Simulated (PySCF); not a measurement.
C4H7, doublet, at a GFN2-xTB geometry. Base run: DF-PBE0/6-311++G** run with PySCF.

Here is a job for PySCF.
```python
from pyscf import gto, scf, dft
import numpy

mol = gto.M(
    atom='''
C     0.00788728    1.06774097    0.04664582
C    -0.00763800   -1.03399532   -0.04517160
C    -1.08467578    0.06806734    0.00750974
C     1.08556611    0.05246214   -0.00224423
H     0.01578849    2.13736921    0.09337410
H    -0.01599358   -1.62576582   -0.95751018
H    -0.00859656   -1.70312770    0.81208260
H    -1.73307724    0.04050504    0.89034144
H    -1.74043106    0.11741518   -0.86891810
H     1.74141305    0.01552159    0.87472563
H     1.73405923    0.09243173   -0.88453390
''',
    basis='6-311++g**',
    spin=1,
    verbose=4,
)
print('smallest overlap eigenvalue', numpy.linalg.eigvalsh(mol.intor('int1e_ovlp'))[0])

mf = dft.UKS(mol)
mf.xc = 'pbe0'
mf = mf.density_fit(auxbasis='def2-universal-jkfit')
mf.kernel()
```

Each row names what was changed in the base input. The threshold rows call `scf.addons.remove_linear_dep_(mf, threshold=t, lindep=t)`, with `lindep`, which decides whether the removal is switched on at all, set to the same value t as the threshold.

| change | ΔE vs base (mEh) | basis functions | orbitals kept | dipole (D) | SCF cycles | outcome |
|---|---|---|---|---|---|---|
| base | 0.000 | 137 | 137 | 0.22 | 11 | converged |
| remove_linear_dep_ threshold = 1e-3 | - | 137 | - | - | 50 | not converged |
| remove_linear_dep_ threshold = 1e-5 | 0.018 | 137 | 136 | 0.22 | 13 | converged |
| cart = on | -1.535 | 141 | 141 | 0.22 | 11 | converged |
| remove_linear_dep_ threshold = 1e-6 | 0.000 | 137 | 137 | 0.22 | 11 | converged |
| remove_linear_dep_ threshold = 1e-2 | - | 137 | - | - | 50 | not converged |
| remove_linear_dep_ threshold = 1e-4 | 0.018 | 137 | 136 | 0.22 | 13 | converged |
| remove_linear_dep_ threshold = 1e-8 | 0.000 | 137 | 137 | 0.22 | 11 | converged |

Open shells are given as the SCF converged; they aren't shown to be the lowest states, and a large step between rows can be another state.
